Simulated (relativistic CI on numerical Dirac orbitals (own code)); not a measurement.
# Level scheme of Cn44+

Calculated at this level of theory: Dirac-Coulomb-Breit CI, KLI orbitals optimised for each configuration, a model potential for QED, unscaled Slater integrals (own radial code, finite nucleus).

Configuration list (outside the closed core [Kr] 4d10): 4f14.5s2.5p6, 4f14.5s2.5p5.5d, 4f14.5s2.5p5.5f, 4f14.5s.5p6.5d, 4f14.5s2.5p5.5g, 4f14.5s.5p6.5f, 4f14.5s2.5p5.6s, 4f14.5s.5p6.5g, 4f14.5s2.5p5.6p, 4f14.5s2.5p5.6d, 4f14.5s.5p6.6s, 4f13.5s2.5p6.5d, 4f14.5s2.5p5.6f, 4f14.5p6.5d.5f, 4f14.5s.5p6.6p, 4f14.5p6.5d2, 4f14.5p5.5d3, 4f14.5p5.5d2.5f, 4f14.5p5.5d2.5g, 4f14.5p5.5d2.6s, 4f14.5p6.5f2, 4f14.5p5.5d.5f2, 4f14.5p5.5f3, 4f14.5p5.5f2.5g, 4f14.5p5.5f2.6s, 4f14.5p6.5g2, 4f14.5p5.5d.5g2, 4f14.5p5.5f.5g2, 4f14.5p5.5g3, 4f14.5p5.5g2.6s. Double excitations out of closed p, d and f shells are left out; levels of such configurations are missing from the list, as are those of other unlisted configurations, and high levels can miss mixing partners. These lack a partner that the ground configuration has and come out too high: 4f14.5s2.5p5.6p, 4f14.5s2.5p5.6d, 4f13.5s2.5p6.5d, 4f14.5s2.5p5.6f.

| No. | Configuration | Term | J | E (10³ cm⁻¹) | % | Next component (%) | Landé g | jj configuration (%) |
| --- | --- | --- | --- | --- | --- | --- | --- | --- |
| 1 | 4f14.5s2.5p6 | 1S | 0 | 0.0 | 100 |  |  | closed (100) |
| 2 | 4f14.5s2.5p5.5d | 3P° | 0 | 1300.0 | 100 |  |  | 5p3/2^3 5d3/2 (100) |
| 3 | 4f14.5s2.5p5.5d | 3P° | 1 | 1342.2 | 66 | 32 3D° | 1.162 | 5p3/2^3 5d3/2 (97) |
| 4 | 4f14.5s2.5p5.5d | 3F° | 3 | 1355.9 | 55 | 38 1F° | 1.066 | 5p3/2^3 5d3/2 (100) |
| 5 | 4f14.5s2.5p5.5d | 3D° | 2 | 1365.5 | 54 | 19 3F° | 1.070 | 5p3/2^3 5d3/2 (100) |
| 6 | 4f14.5s2.5p5.5d | 3F° | 4 | 1670.9 | 100 |  | 1.246 | 5p3/2^3 5d5/2 (100) |
| 7 | 4f14.5s2.5p5.5d | 1D° | 2 | 1689.3 | 47 | 42 3P° | 1.202 | 5p3/2^3 5d5/2 (100) |
| 8 | 4f14.5s2.5p5.5d | 3D° | 3 | 1727.3 | 70 | 28 1F° | 1.230 | 5p3/2^3 5d5/2 (100) |
| 9 | 4f14.5s2.5p5.5d | 1P° | 1 | 1863.1 | 58 | 22 3D° | 0.988 | 5p3/2^3 5d5/2 (97) |
| 10 | 4f14.5s2.5p5.5f | 3D | 1 | 3388.1 | 99 | 1 4f14.5s.5p6.5d 3D | 0.496 | 5p3/2^3 5f5/2 (99) |
| 11 | 4f14.5s2.5p5.5f | 3D | 2 | 3428.5 | 64 | 35 3F | 0.984 | 5p3/2^3 5f5/2 (89) |
| 12 | 4f14.5s2.5p5.5f | 3G | 4 | 3435.0 | 55 | 40 1G | 1.035 | 5p3/2^3 5f5/2 (100) |
| 13 | 4f14.5s2.5p5.5d | 3F° | 2 | 3438.2 | 74 | 21 1D° | 0.762 | 5p1/2 5p3/2^4 5d3/2 (100) |
| 14 | 4f14.5s2.5p5.5f | 3F | 3 | 3454.9 | 53 | 22 3G | 1.004 | 5p3/2^3 5f5/2 (99) |
| 15 | 4f14.5s2.5p5.5f | 3G | 5 | 3509.1 | 100 |  | 1.196 | 5p3/2^3 5f7/2 (100) |
| 16 | 4f14.5s2.5p5.5f | 1F | 3 | 3529.7 | 47 | 40 3D | 1.130 | 5p3/2^3 5f7/2 (99) |
| 17 | 4f14.5s2.5p5.5f | 3F | 4 | 3557.9 | 70 | 26 1G | 1.173 | 5p3/2^3 5f7/2 (100) |
| 18 | 4f14.5s2.5p5.5d | 3D° | 1 | 3561.5 | 45 | 41 1P° | 0.837 | 5p1/2 5p3/2^4 5d3/2 (99) |
| 19 | 4f14.5s2.5p5.5f | 1D | 2 | 3583.4 | 64 | 20 3F | 0.955 | 5p3/2^3 5f7/2 (89) |
| 20 | 4f14.5s2.5p5.5d | 3P° | 2 | 3787.5 | 46 | 37 3D° | 1.280 | 5p1/2 5p3/2^4 5d5/2 (100) |
| 21 | 4f14.5s2.5p5.5d | 3F° | 3 | 3802.7 | 43 | 34 1F° | 1.106 | 5p1/2 5p3/2^4 5d5/2 (100) |
| 22 | 4f14.5s2.5p5.6s | 3P° | 2 | 4195.0 | 100 |  | 1.496 | 5p3/2^3 6s (100) |
| 23 | 4f14.5s2.5p5.6s | 1P° | 1 | 4214.6 | 66 | 34 3P° | 1.163 | 5p3/2^3 6s (100) |
| 24 | 4f14.5s.5p6.5d | 3D | 1 | 4451.5 | 99 | 1 4f14.5s2.5p5.5f 3D | 0.495 | 5s 5d3/2 (99) |
| 25 | 4f14.5s.5p6.5d | 3D | 2 | 4470.8 | 68 | 31 1D | 1.107 | 5s 5d3/2 (98) |
| 26 | 4f14.5s2.5p5.6p | 3P | 1 | 4659.2 | 49 | 31 3S | 1.510 | 5p3/2^3 6p1/2 (100) |
| 27 | 4f14.5s2.5p5.6p | 3D | 2 | 4667.4 | 50 | 33 1D | 1.160 | 5p3/2^3 6p1/2 (100) |
| 28 | 4f14.5s.5p6.5d | 3D | 3 | 4781.2 | 99 | 1 4f14.5s2.5p5.5f 3F | 1.326 | 5s 5d5/2 (99) |
| 29 | 4f14.5s.5p6.5d | 1D | 2 | 4833.2 | 69 | 31 3D | 1.048 | 5s 5d5/2 (99) |
| 30 | 4f14.5s2.5p5.5g | 3F° | 2 | 5161.0 | 99 |  | 0.664 | 5p3/2^3 5g7/2 (99) |
| 31 | 4f14.5s2.5p5.5g | 3F° | 3 | 5186.8 | 75 | 20 3G° | 1.010 | 5p3/2^3 5g7/2 (57) |
| 32 | 4f14.5s2.5p5.5g | 3H° | 5 | 5192.6 | 55 | 42 1H° | 1.021 | 5p3/2^3 5g7/2 (100) |
| 33 | 4f14.5s2.5p5.5g | 3H° | 6 | 5195.1 | 100 |  | 1.163 | 5p3/2^3 5g9/2 (100) |
| 34 | 4f14.5s2.5p5.5g | 3G° | 4 | 5216.7 | 61 | 30 3F° | 1.085 | 5p3/2^3 5g7/2 (53) |
| 35 | 4f14.5s2.5p5.5g | 1G° | 4 | 5224.0 | 65 | 19 3H° | 0.994 | 5p3/2^3 5g9/2 (53) |
| 36 | 4f14.5s2.5p5.5g | 3G° | 5 | 5241.6 | 70 | 25 1H° | 1.138 | 5p3/2^3 5g9/2 (100) |
| 37 | 4f14.5s2.5p5.5g | 1F° | 3 | 5243.0 | 61 | 38 3G° | 0.904 | 5p3/2^3 5g9/2 (57) |
| 38 | 4f14.5s2.5p5.5f | 3G | 3 | 5531.2 | 73 | 19 1F | 0.821 | 5p1/2 5p3/2^4 5f5/2 (100) |
| 39 | 4f14.5s2.5p5.5f | 3F | 2 | 5580.1 | 44 | 35 1D | 0.887 | 5p1/2 5p3/2^4 5f5/2 (99) |
| 40 | 4f14.5s2.5p5.6p | 1P | 1 | 5614.2 | 55 | 36 3S | 1.321 | 5p3/2^3 6p3/2 (100) |
| 41 | 4f14.5s2.5p5.6p | 3D | 3 | 5615.2 | 99 |  | 1.329 | 5p3/2^3 6p3/2 (99) |
| 42 | 4f14.5s2.5p5.5f | 3D | 3 | 5635.6 | 53 | 30 3F | 1.200 | 5p1/2 5p3/2^4 5f7/2 (98) |
| 43 | 4f14.5s2.5p5.5f | 3G | 4 | 5637.3 | 41 | 34 1G | 1.080 | 5p1/2 5p3/2^4 5f7/2 (100) |
| 44 | 4f14.5s2.5p5.6p | 3P | 2 | 5639.3 | 67 | 33 1D | 1.329 | 5p3/2^3 6p3/2 (100) |
| 45 | 4f14.5s2.5p5.6p | 1S | 0 | 5686.0 | 64 | 36 3P |  | 5p3/2^3 6p3/2 (100) |

Energies count from the lowest computed level; ° marks odd parity. Filled j subshells are mostly left out of the jj labels.

The mean weight of the leading LS term, summed over parents, in these 45 levels is 69 %, and that of the leading jj configuration (from the same eigenvectors) 95 %, so jj coupling describes them better and the LS labels are nominal.

At this charge energies of transitions that change n are usually good to better than 1 %, and those within a shell (Δn = 0) to a few per cent.

LS names give the leading component of a level, which can be under half, so a name can repeat, a term be missing and a line seem to break the LS rules.

Time and hardware: the run behind this took 6.1 s of wall time on one thread of Intel Xeon 6975P-C (Granite Rapids). The host was shared with other jobs, which can slow a run.
